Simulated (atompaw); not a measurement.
# LDA (PW92) PAW (atompaw) dataset for sulfur (S), non-relativistic all-electron reference.

| Property | Result |
| --- | --- |
| Element | S |
| Generator | atompaw 4.2.0.5 |
| Type | PAW |
| Functional | LDA (PW92) |
| Relativity | non-relativistic |
| Frozen core | [Ne] |
| Valence charge | 6 |
| Reference configuration | 3s2 3p3.5 (charge +0.5) |
| Partial waves | 3s (bound): rc 1.70 bohr; 3s channel at -1.25 Ry: rc 1.70 bohr; 3p (bound): rc 1.70 bohr; 3p channel at -0.55 Ry: rc 1.70 bohr |
| Local potential | troulliermartins scheme with l = 2 at 0.5 Ry, radius 1.25 bohr |
| Core correction | smooth core density matched at 1.25 bohr |
| Augmentation charge | sinc compensation charge, radius 1.70 bohr; PAW radius 1.70 bohr; waves and projectors: custom polynom gramschmidtortho |

All-electron outer shells of the reference configuration (LDA (PW92), non-relativistic, ld1.x):

```csv
shell,level (eV),outermost node (bohr),outermost maximum (bohr)
3s,-22.13,0.60,1.40
3p,-11.80,0.58,1.57
```

Results:

```json
{
  "Cutoffs needed": "15 Ry and 35 Ry (the cutoffs (Ry, on a coarse ladder) from which the occupation-weighted sum of valence levels, in a spherical-Bessel basis at the reference potential, stays within 10 and 1 mRy of its value at 400 Ry)",
  "Ghost test": "ghost state, extra bound levels that the all-electron valence spectrum of the same l lacks: s at -595.5 eV; a true bound ghost makes a file unfit for plane-wave use (spherical-Bessel basis up to 400 Ry, 20 bohr box)",
  "Lowest eigenvalue of the overlap operator": "0.03 (s channel)",
  "Overlap eigenvalues printed by atompaw (projector basis)": "0.133, 0.765, 0.912, 8.89",
  "Share of each valence orbital outside the PAW sphere": "3s 42 %, 3p 57 %"
}
```

Generation and tests took about 0.31 s on one core of a shared server CPU.
